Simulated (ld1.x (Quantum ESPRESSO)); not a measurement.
Pseudopotential generation for Eu: RRKJ, PBE, scalar-relativistic.

```json
{
 "Element": "Eu",
 "Generator": "ld1.x (Quantum ESPRESSO) 7.5",
 "Type": "norm-conserving RRKJ (Kleinman–Bylander form)",
 "Functional": "PBE",
 "Relativity": "scalar-relativistic",
 "Frozen core": "[Kr] 4d10 5s2",
 "Valence charge": "15",
 "Reference configuration": "4f7 5p6 5d0 6s2 6p0",
 "Partial waves": "6s (bound): rc 3.15 bohr; 5p (bound): rc 2.05 bohr; 4f (bound): rc 1.45 bohr; 5d (bound, empty): rc 3.85 bohr",
 "Local potential": "the d channel",
 "Core correction": "none",
 "rho0": "0.02"
}
```

All-electron outer shells of the reference configuration (PBE, scalar-relativistic, ld1.x):

| shell | level (eV) | outermost node (bohr) | outermost maximum (bohr) |
| --- | --- | --- | --- |
| 4d | -134.83 | 0.27 | 0.57 |
| 5s | -44.66 | 0.67 | 1.23 |
| 5p | -23.77 | 0.72 | 1.41 |
| 6s | -3.62 | 1.67 | 3.60 |
| 4f | -2.72 | – | 0.60 |
| 5d | -1.56 | 0.82 | 2.16 |
| 6p | -1.20 | 2.02 | 4.93 |

Q: Does this generation succeed?

A: No. ld1.x (Quantum ESPRESSO) 7.5 stopped with "compute_chi: n is too large": the Bessel-function wave could not be built (negative determinant in compute_phi), and the routine for χ then failed on it.

Timing: the run behind this lasted 0.21 s of wall time on one thread (processor not recorded).
